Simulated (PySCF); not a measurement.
## Löwdin shares of the frontier orbitals

[RuCp(CO)2(PH3)]+, C₇H₈O₂PRu (charge +1 and singlet state).
Cartesian coordinates in Å at the PBE0-D3(BJ)/def2-SVP level; atoms count from 1:
```xyz
19
C7H8O2PRu angstrom
Ru     0.1316    0.2826   -0.3504
C     -1.1073    0.3210    1.5103
C     -0.0920    1.3320    1.5993
C      1.1754    0.6908    1.5726
C      0.9590   -0.7244    1.4662
C     -0.4490   -0.9407    1.4453
H     -2.1836    0.4843    1.5473
H     -0.2632    2.4045    1.6919
H      2.1432    1.1874    1.6419
H      1.7289   -1.4948    1.4645
H     -0.9424   -1.9123    1.3987
C      1.7007    0.4197   -1.3971
O      2.6711    0.5118   -1.9827
C     -0.7191    1.6489   -1.3422
O     -1.2389    2.4982   -1.8915
P     -0.7140   -1.3338   -1.7776
H     -2.0854   -1.6569   -1.6386
H     -0.1329   -2.6225   -1.7018
H     -0.6449   -1.1023   -3.1717
```

Computed with TDDFT CAM-B3LYP/def2-SVPD, vertical, gas phase, core orbitals frozen in the response, def2 core potentials past Kr in PySCF. Spin–orbit coupling is left out.

Frontier orbitals with the atoms that hold most of them (Löwdin shares over 4%, at most four atoms; ? is withheld):

| orbital | ε (eV) | atoms |
| --- | --- | --- |
| LUMO+2 | -3.52 | Ru1 17%, C12 17%, C14 16%, O13 14% |
| LUMO+1 | -3.97 | Ru1 33%, C12 12%, C14 12%, C5 8% |
| LUMO | -4.38 | Ru1 44%, P16 13%, C6 12%, C4 5% |
| HOMO | -12.98 | ? |
| HOMO-1 | -13.04 | ? |
| HOMO-2 | -13.85 | Ru1 66%, O13 5%, O15 5%, C12 4% |
| HOMO-3 | -14.49 | Ru1 43%, C2 11%, C5 11%, C3 9% |

(1) Which atoms hold the HOMO, and with what shares?

(2) Give the leading atoms of the HOMO-1.

(3) The HOMO–LUMO gap is 8.60 eV. Where does the response calculation put the lowest singlet, and from which orbitals?

(4) Give energy, strength and leading configuration of S1, S4 and S6, and follow the Löwdin shares of the leading atoms from the occupied to the empty orbital.

Results:

(1) Ru1 (bonded to 7 C and P) 45%; C2 (bonded to 2 C, Ru and H) 12%; C5 (bonded to 2 C, Ru and H) 11%; C6 (bonded to 2 C, Ru and H) 5%. By element: ruthenium 45%, carbon 28% or more.

(2) Ru1 (bonded to 7 C and P) 39%; C3 (bonded to 2 C, Ru and H) 10%; C4 (bonded to 2 C, Ru and H) 10%; C12 (bonded to O and Ru) 6%. By element: ruthenium 39%, carbon 25% or more.

(3) S1 is at 4.34 eV (f = 0.0000), 4.27 eV below the gap, made of HOMO→LUMO (85%). 

(4) 
- S1 (4.34 eV, f 0.0000), HOMO→LUMO (85%): Ru1 45% → 44%, C2 12% → at most 5%, P16 at most 5% → 13%; the Löwdin share of ruthenium is 45% in HOMO and 44% in LUMO
- S4 (5.05 eV, f 0.0005), HOMO-1→LUMO+1 (81%): Ru1 39% → 33%, C3 10% → at most 8%, C12 6% → 12%; the Löwdin share of ruthenium is 39% in HOMO-1 and 33% in LUMO+1
- S6 (5.44 eV, f 0.0001), HOMO-2→LUMO+1 (78%): Ru1 66% → 33%, O13 5% → at most 8%, C12 4% → 12%; the Löwdin share of ruthenium is 66% in HOMO-2 and 33% in LUMO+1

The run took 6.1 min (with the writing of density and orbital grids) on an Arm Neoverse N1 with one thread, no GPU (shared host), and the process peaked at 1.9 GiB of memory.
